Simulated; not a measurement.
Reaction (cleavage of the Ge–Si bond): `CO[Si](C)(F)[GeH3]` + `CN[SiH2]F` → `C[N]([GeH3])[SiH2]F` + `CO[SiH](C)F`

Isolated molecules relaxed with PBE0-D4/def2-TZVP; ΔE leaves out vibrations. CCSD(T)/CBS is the MP2 limit (def2-TZVPP, def2-QZVPP) plus CCSD(T) − MP2 in def2-TZVPP, frozen cores. For Ge outer-core shells are correlated without core-valence functions, which leaves a few kJ/mol of doubt a bond. Scalar relativity is left out up to krypton. Each species was taken in one conformer, which may not be the lowest.

| species | CCSD(T)/def2-TZVPP energy (Eh) |
| --- | --- |
| `CO[Si](C)(F)[GeH3]` | -2621.13479 |
| `CN[SiH2]F` | -485.19506 |
| `C[N]([GeH3])[SiH2]F` | -2562.00537 |
| `CO[SiH](C)F` | -544.32667 |

Question: Work out ΔE.

Answer: ΔE = (-2562.00537) + (-544.32667) − (-2621.13479) − (-485.19506) = -0.00219 Eh = -5.7 kJ/mol. CCSD(T)/CBS gives -1.5 kJ/mol.

Largest T1 diagnostic among the species: 0.012.

At CCSD(T), def2-SVP lies −9.9 kJ/mol from the extrapolated value and def2-TZVPP −4.3 kJ/mol. Leaving LDA and LC-ωPBE aside and taking each functional with its dispersion term where it has one, the values, not all of them listed here, spread over 18.5 kJ/mol, from B2PLYP to PBE-D4.

Wall-clock times of runs on species here: PBE0-D4/def2-TZVP vibrational analysis (4 runs), 2 to 4.8 min each. They ran on 2 to 4 threads of AMD EPYC 7R13 or Arm Neoverse V1 (where recorded), plus one NVIDIA H100 GPU for 2 of the runs. Some shared hosts and GPUs; development build.
